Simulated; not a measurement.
# Ligand exchange: GaH2I + CH4O → GaH2(OH) + CH3I

Species: GaH2I `[GaH2][I]`, singlet; CH4O (methanol) `CO`, singlet; GaH2(OH), singlet; CH3I (methyl iodide) `CI`, singlet. The partners trade I for OH: Ga–I and C–OH bonds give way to Ga–OH and C–I.

Shapes, held fixed at every level: PBE0-D4/def2-TZVP. Programs: an electronic-structure code. The zero-point and thermal change to 298 K, harmonic and unscaled (PBE0-D4/def2-TZVP), is -5.3 kJ/mol.

Problem. Estimate ΔH(298 K) of this reaction.

Solution. The highest level, CCSD(T)/def2-TZVPP, gives ΔH(298 K) = +10.7 kJ/mol; the levels span +10.7 to +38.4. The column of differences is taken from that level and isn't an error. No measured value is set beside it here. For atoms past krypton def2 sets carry core potentials with scalar relativity. Relativity is left out for Ga unless named. Correlated rows may include outer-core shells of Ga, I, which these sets cover unevenly. Core time is wall time times threads, on shared x86 and Arm servers, and rough.

```csv
level,kind,ΔH(298 K) (kJ/mol),less CCSD(T)/def2-TZVPP,core time (sum over the molecules)
HF/def2-TZVPP,Hartree–Fock,+38.4,+27.7,–
SPW92/def2-TZVPP,LDA,+18.3,+7.6,6.4 s
PBE-D4/def2-TZVPP,GGA,+16.1,+5.4,14 s
r2SCAN-D4/def2-TZVPP,meta-GGA,+16.1,+5.4,21 s
r2SCAN0-D4/def2-TZVPP,global hybrid,+24.1,+13.4,21 s
B2PLYP/def2-TZVPP,double hybrid,+12.5,+1.8,23 s
CCSD(T)/def2-SVP,coupled cluster or CI,+29.5,+18.8,12 s
CCSD(T)/def2-TZVPP,coupled cluster or CI,+10.7,0.0,99 s
```

Time and hardware: 32 timed runs behind this (inputs of 4 to 6 atoms) needed 0.5 to 75 s of wall time each (median 1.9 s), on 2 to 4 threads of Arm Neoverse V1 (where recorded). Of these: CCSD(T)/def2-SVP single point (4 runs), 0.5 to 1.8 s each; PBE0-D4/def2-TZVP vibrational analysis (4 runs), 15 to 75 s each. The times give a sense of scale, and aren't a controlled comparison. Some hosts were shared with other jobs. The program was a development build.
